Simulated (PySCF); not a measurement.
SMILES C[O][In]([GeH3])[GeH3] (CH9Ge2InO) (PBE0/def2-SVP optimised geometry):

```
14

In    -0.176    -0.230     0.000
Ge    -2.102    -1.992     0.003
H     -3.003    -1.809    -1.233
H     -1.552    -3.432    -0.015
H     -2.975    -1.831     1.263
Ge     2.447    -0.230     0.000
H      3.003     0.499    -1.240
H      3.002     0.482     1.251
H      3.003    -1.668    -0.009
O     -0.972     1.618     0.000
C     -0.278     2.820     0.004
H     -0.535     3.432    -0.883
H     -0.535     3.426     0.895
H      0.828     2.710     0.004
```

Calculation: PBE0/def2-TZVP, def2 effective core potentials past Kr run with PySCF.

Question: What are the frontier orbital energies and the dipole moment?

Answer: HOMO-2 -7.53 eV, HOMO-1 -7.25 eV, HOMO -7.07 eV, LUMO -1.93 eV, LUMO+1 -0.97 eV; dipole moment 1.46 D.

On the same geometry PBE/def2-TZVP, def2 effective core potentials past Kr (PySCF 2.14.0) gives HOMO-2 -6.36 eV, HOMO-1 -5.93 eV, HOMO -5.87 eV, LUMO -2.57 eV, LUMO+1 -1.78 eV; dipole moment 1.21 D.
